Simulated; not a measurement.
Task: These are the eigenvalues of the occupied orbitals of an atom or ion with whole-number occupations (hartree). All-electron calculation, scalar-relativistic Kohn-Sham, PBE, spin-polarised, spherical densities, finite nucleus; Fermi nuclear charge, rms radius of each element as measured or else 0.836 A^(1/3) + 0.57 fm. Program: a radial shooting solver on a logarithmic mesh with Libxc functionals.

| orbital | eigenvalue |
|---|---|
| 1s up | -5173.259 |
| 1s down | -5173.254 |
| 2s up | -1144.300 |
| 2s down | -1143.893 |
| 2p up | -964.4715 |
| 2p down | -964.1108 |
| 3s up | -422.3502 |
| 3s down | -421.8170 |
| 3p up | -372.0737 |
| 3p down | -371.5656 |
| 3d up | -335.7312 |
| 3d down | -335.0986 |

Which element is it, and in what charge state? The configuration may be excited. Open shells, if any, are filled with parallel spins first.

Result: Z = 98, californium, charge +72: Cf72+ in [Ar] 3d8. The list shows which subshells hold electrons but not how many an open one holds; the 1s level, -5173.3 hartree, gives Z - s = 101.7 by -(Z - s)^2/2, which with screening and relativity narrows Z to a few neighbours, and the depths of the outer levels then fix element, charge and occupations together.

Time and hardware: the run behind this needed 0.13 s (wall time) on one thread (processor not recorded).
